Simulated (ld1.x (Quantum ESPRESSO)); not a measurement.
Building the ultrasoft potential for iridium (PBEsol, scalar-relativistic).

```json
{"Element": "iridium (Ir)", "Generator": "ld1.x (Quantum ESPRESSO) 7.5", "Type": "ultrasoft", "Functional": "PBEsol", "Relativity": "scalar-relativistic", "Frozen core": "[Kr] 4d10 4f14 5s2", "Valence charge": "15", "Reference configuration": "5p6 5d7 6s1 6p0 (charge +1)", "Partial waves": "6s (bound): rcut 1.65, rcutus 2.00 bohr; 6s channel at -0.45 Ry: rcut 1.65, rcutus 2.00 bohr; 5p (bound): rcut 1.80, rcutus 1.90 bohr; 6p (bound, empty): rcut 1.80, rcutus 1.90 bohr; 5d (bound): rcut 1.80, rcutus 2.15 bohr; 5d channel at 0.9 Ry: rcut 1.80, rcutus 2.15 bohr", "Local potential": "all-electron potential smoothed inside 1.45 bohr (lloc = -1)", "Core correction": "none", "Augmentation charge": "built from norm-conserving waves at rcut, not smoothed further"}
```

All-electron outer shells of the reference configuration (PBEsol, scalar-relativistic, ld1.x):

```csv
shell,level (eV),outermost node (bohr),outermost maximum (bohr)
4f,-70.55,–,0.39
5p,-63.08,0.54,1.01
5d,-15.36,0.59,1.29
6s,-13.61,1.17,2.32
6p,-7.16,1.38,3.02
```

Q: Does this generation succeed?

A: No. ld1.x (Quantum ESPRESSO) 7.5 stopped with "chargeps: negative rho": the pseudo-density turned negative during the self-consistent test, most likely because a state had been found with a wrong node count and its wave set to zero before. Before that it printed "Warning: n=2, l=1 expected 0 nodes, found 1".

Time and hardware: the run behind this lasted 0.88 s of wall time on one thread (processor not recorded).
